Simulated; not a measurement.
Results at the PBE0-D4/def2-TZVP geometry: HOMO–LUMO gap (PBE0/def2-TZVPP) 5.71 eV; HOMO–LUMO gap (PBE/def2-TZVPP) 3.69 eV; HOMO energy (PBE/def2-TZVPP) -5.41 eV.

Question: Which molecule gave them?
A. `CCCCl`
B. `[SiH3][As]1C=C1`
C. `O=CC(O)F`
D. `C[As]1CS1`

Answer: D. The others give `[SiH3][As]1C=C1`: 5.90, 4.07, -5.55; `O=CC(O)F`: 6.64, 3.81, -6.83; `CCCCl`: 9.22, 6.74, -6.84.

Wall-clock times of runs on species here: PBE0-D4/def2-TZVP vibrational analysis (4 runs), 94 s to 3.3 min each. They ran on 2 to 4 threads of Arm Neoverse V1 or Arm Neoverse V2 (where recorded). Some shared hosts; development build.
